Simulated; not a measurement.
Reactions of CH₃Cl₂FOSW (`C[O][W]([F])(=[S])([Cl])[Cl]`).

Program: an electronic-structure code. Geometries: PBE0-D4/def2-TZVP. ΔE: electronic, gas phase. CCSD(T)/CBS is the MP2 limit (def2-TZVPP, def2-QZVPP) plus CCSD(T) − MP2 in def2-TZVPP, frozen cores. This one scheme is used for every species. Functionals use def2-TZVPP. Elements past krypton have def2 core potentials. For In, W outer-core shells are correlated without core-valence functions, which leaves a few kJ/mol of doubt a bond. Each species was taken in one conformer, which may not be the lowest.

```
                                                                                                   reaction  CCSD(T)/CBS(def2) (kcal/mol)
`C[O][W]([F])(=[S])([Cl])[Cl]` + `[OH][In]([OH])[F]` → `[F][W]([F])(=[S])([Cl])[Cl]` + `C[O][In]([OH])[OH]`                           9.3
                                `C[O][W]([F])(=[S])([Cl])[Cl]` + H₂O → `C[O][W]([OH])([F])(=[S])[Cl]` + HCl                           2.0
     `C[O][W]([F])(=[S])([Cl])[Cl]` + `OC[SiH2][SiH3]` → `C[O][W]([OH])([F])(=[S])[Cl]` + `[SiH3][SiH2]CCl`                          -8.6
                               `C[O][W]([F])(=[S])([Cl])[Cl]` + H–F → `[F][W]([F])(=[S])([Cl])[Cl]` + CH₃OH                             ?
```

Task: Fill in the missing values. (Best estimate.)

Result: the program gave: `C[O][W]([F])(=[S])([Cl])[Cl]` + H–F → `[F][W]([F])(=[S])([Cl])[Cl]` + CH₃OH: +2.3 kcal/mol.

Largest T1 diagnostic: 0.021, for `C[O][W]([OH])([F])(=[S])[Cl]`.

Wall-clock times of runs on species here (2 to 11 atoms): CCSD(T)/def2-QZVPP single point (4 runs), 0.75 to 87 s each on 2 threads; PBE0-D4/def2-TZVP vibrational analysis (8 runs), 0.8 s to 3.4 min each on 2 to 4 threads, plus one NVIDIA H100 GPU for 2 of the runs. They ran on AMD EPYC 7R13 or Arm Neoverse V2 (where recorded). Some hosts and some GPUs were shared with other jobs. The program was a development build.
